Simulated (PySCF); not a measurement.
C₆H₁₇N₂Si, SMILES CC[N][SiH2]N(CC)CC (connectivity only; charge and spin as stated), charge -1, multiplicity 1.

Geometry: B3LYP-D3(BJ)/def2-SVPD. The multiplicity is an assumed one; no other spin state was optimised. The isomer is the one that the SMILES or the coordinates give; other isomers of the formula were not compared. One conformer was computed; it need not be the lowest.

Calculation: CAM-B3LYP/def2-SVPD (PySCF).

```yaml
total_energy: -637.38512 hartree
highest_occupied_level: -1.82 eV
lowest_empty_level: 4.36 eV
orbital_gap: 6.17 eV
dipole_moment_about_the_centre_of_nuclear_charge: 5.05 D
```
